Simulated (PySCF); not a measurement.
CH6OSi, singlet, geometry from GFN2-xTB; M062X/6-31G, IEF-PCM(acetonitrile) (PySCF).

Input for PySCF:
```python
from pyscf import gto, scf, dft, solvent

mol = gto.Mole()
mol.atom = '''
    Si    1.03708432   -0.23924067    0.13235057
    O    -0.43133578   -0.00227181   -0.51080097
    C    -1.60195767    0.43784834    0.10177339
    H     1.73608175   -0.68215069   -1.06080306
    H     1.57341653    0.99912999    0.70781928
    H     0.99719348   -1.24269778    1.20176566
    H    -1.46461899    1.42782301    0.54481462
    H    -2.38272208    0.49241985   -0.65852571
    H    -1.91609905   -0.25407046    0.88778862
'''
mol.basis = '6-31g'
mol.verbose = 4
mol.build()

mf = dft.RKS(mol)
mf.xc = 'm062x'
mf = mf.PCM()
mf.with_solvent.method = 'IEF-PCM'
mf.with_solvent.eps = 35.688
mf.with_solvent.r_probe = 0.5
mf.kernel()
```

Output, abridged:

```
PySCF version 2.14.0

[INPUT] verbose = 4
[INPUT] num. atoms = 9
[INPUT] num. electrons = 34
[INPUT] charge = 0
[INPUT] spin (= nelec alpha-beta = 2S) = 0
[INPUT] symmetry False subgroup None
[INPUT] Mole.unit = angstrom
[INPUT] Symbol           X                Y                Z      unit          X                Y                Z       unit  Magmom
[INPUT]  1 Si     1.037084320000  -0.239240670000   0.132350570000 AA    1.959805332881  -0.452099344157   0.250106329730 Bohr   0.0
[INPUT]  2 O     -0.431335780000  -0.002271810000  -0.510800970000 AA   -0.815106491926  -0.004293098707  -0.965273937462 Bohr   0.0
[INPUT]  3 C     -1.601957670000   0.437848340000   0.101773390000 AA   -3.027261259446   0.827413446695   0.192323833869 Bohr   0.0
[INPUT]  4 H      1.736081750000  -0.682150690000  -1.060803060000 AA    3.280719037356  -1.289077979783  -2.004627255501 Bohr   0.0
[INPUT]  5 H      1.573416530000   0.999129990000   0.707819280000 AA    2.973326321564   1.888082043939   1.337584584887 Bohr   0.0
[INPUT]  6 H      0.997193480000  -1.242697780000   1.201765660000 AA    1.884422570402  -2.348358459805   2.271007963307 Bohr   0.0
[INPUT]  7 H     -1.464618990000   1.427823010000   0.544814620000 AA   -2.767728767937   2.698194443252   1.029550420459 Bohr   0.0
[INPUT]  8 H     -2.382722080000   0.492419850000  -0.658525710000 AA   -4.502692162154   0.930538654799  -1.244433237885 Bohr   0.0
[INPUT]  9 H     -1.916099050000  -0.254070460000   0.887788620000 AA   -3.620902432039  -0.480123585742   1.677677348306 Bohr   0.0

nuclear repulsion = 118.928912019627
number of shells = 29
number of NR pGTOs = 114
number of NR cGTOs = 43
basis = 6-31g
ecp = {}

******** <class 'pyscf.solvent._attach_solvent.PCMRKS'> ********
method = PCMRKS
initial guess = minao
damping factor = 0
level_shift factor = 0
DIIS = <class 'pyscf.scf.diis.CDIIS'>
diis_start_cycle = 1
diis_space = 8
diis_damp = 0
SCF conv_tol = 1e-09
SCF conv_tol_grad = None
SCF max_cycles = 50
direct_scf = True
direct_scf_tol = 1e-13
XC library pyscf.dft.libxc version 7.1.2
    S. Lehtola, C. Steigemann, M. J. T. Oliveira, and M. A. L. Marques,  SoftwareX 7, 1–5 (2018)
XC functionals = m062x
    Y. Zhao and D. G. Truhlar,  Theor. Chem. Acc. 120, 215 (2008)
    Y. Zhao and D. G. Truhlar,  Theor. Chem. Acc. 120, 215 (2008)
radial grids:
    Treutler-Ahlrichs [JCP 102, 346 (1995); DOI:10.1063/1.469408] (M4) radial grids

becke partition: Becke, JCP 88, 2547 (1988); DOI:10.1063/1.454033
pruning grids: <function nwchem_prune>
grids dens level: 3
symmetrized grids: False
atomic radii adjust function: <function treutler_atomic_radii_adjust>
small_rho_cutoff = 0
******** <class 'pyscf.solvent.pcm.PCM'> (In testing) ********

WARN: PCM is an experimental feature. It is still in testing.
Features and APIs may be changed in the future.

lebedev_order = 29 (302 grids per sphere)
eps = 35.688
frozen = False
Set gradient conv threshold to 3.16228e-05
Initial guess from minao.
tot grids = 106232
PCM E_diel = -3.24644710637722e-05
Solvent Energy = -3.24644710637722e-05
init E= -406.483054517804
  HOMO = -0.342770076337038  LUMO = -0.00134510299939405  gap/eV = 9.29065
PCM E_diel = -0.00431990287041931
Solvent Energy = -0.00431990287041931
cycle= 1 E= -406.186186456639  delta_E= 0.297  |g|= 0.539  |ddm|= 2.45
  HOMO = -0.2434932949914  LUMO = 0.049051899472609  gap/eV = 7.96056
PCM E_diel = -0.000853508165641265
Solvent Energy = -0.000853508165641265
cycle= 2 E= -406.160037090165  delta_E= 0.0261  |g|= 0.685  |ddm|= 1.01
  HOMO = -0.343357507365624  LUMO = 0.0415754978836209  gap/eV = 10.47456
PCM E_diel = -0.00221032265461372
Solvent Energy = -0.00221032265461372
cycle= 3 E= -406.246575735383  delta_E= -0.0865  |g|= 0.0193  |ddm|= 0.56
  HOMO = -0.338426845366601  LUMO = 0.0472142932353685  gap/eV = 10.49383
PCM E_diel = -0.00214328580684418
Solvent Energy = -0.00214328580684418
cycle= 4 E= -406.246696022423  delta_E= -0.00012  |g|= 0.005  |ddm|= 0.0348
  HOMO = -0.339849737442498  LUMO = 0.0460589370311495  gap/eV = 10.50111
PCM E_diel = -0.00215041853930916
Solvent Energy = -0.00215041853930916
cycle= 5 E= -406.246705757782  delta_E= -9.74e-06  |g|= 0.00122  |ddm|= 0.00937
  HOMO = -0.339728212529932  LUMO = 0.0460670245541115  gap/eV = 10.49802
PCM E_diel = -0.00214814157744656
Solvent Energy = -0.00214814157744656
cycle= 6 E= -406.246706176664  delta_E= -4.19e-07  |g|= 0.000419  |ddm|= 0.00165
  HOMO = -0.339727972587461  LUMO = 0.0460885997013609  gap/eV = 10.49860
PCM E_diel = -0.00214822915177365
Solvent Energy = -0.00214822915177365
cycle= 7 E= -406.246706234209  delta_E= -5.75e-08  |g|= 4.54e-05  |ddm|= 0.0006
  HOMO = -0.339726232335376  LUMO = 0.0460884683563136  gap/eV = 10.49855
PCM E_diel = -0.00214814373809106
Solvent Energy = -0.00214814373809106
cycle= 8 E= -406.246706235567  delta_E= -1.36e-09  |g|= 4.73e-06  |ddm|= 0.000157
  HOMO = -0.339726399783908  LUMO = 0.0460883506638652  gap/eV = 10.49855
PCM E_diel = -0.00214813820707044
Solvent Energy = -0.00214813820707044
cycle= 9 E= -406.246706235584  delta_E= -1.73e-11  |g|= 5.26e-07  |ddm|= 1.6e-05
  HOMO = -0.339726372172784  LUMO = 0.0460883298904147  gap/eV = 10.49855
PCM E_diel = -0.0021481396682979
Solvent Energy = -0.0021481396682979
Extra cycle  E= -406.246706235586  delta_E= -1.36e-12  |g|= 1.83e-07  |ddm|= 1.71e-06
converged SCF energy = -406.246706235586
```
